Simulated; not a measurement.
System: BiF, net charge 0, triplet state. SMILES: [F][Bi]
Structure (B3LYP-D3(BJ)/def2-TZVP minimum search):
```xyz
2

Bi     0.0000     0.0000    -0.1997
F      0.0000     0.0000     1.8414
```
Charge 0, spin multiplicity 3.

Quantity: vertical ionisation energy (to the doublet state of charge +1; each state is the SCF solution reached for its spin), in eV. Conventions: valence correlation only, UHF/UKS for unpaired electrons, spin-orbit terms neglected. Frozen are the shells of the preceding noble gas and the d and f shells that filled before the atom's block. In def2 rows, elements after Kr have scalar-relativistic effective core potentials. CBS(X,Y): correlation extrapolated as X^-3; Hartree-Fock from the larger set.

```
level             program  vertical ionisation energy (eV)
----------------  -------  -------------------------------
SVWN5/def2-TZVPD  unnamed                             8.67
```

What does CCSD(T)/CBS(def2-TZVPPD,def2-QZVPPD) give?

8.62 eV
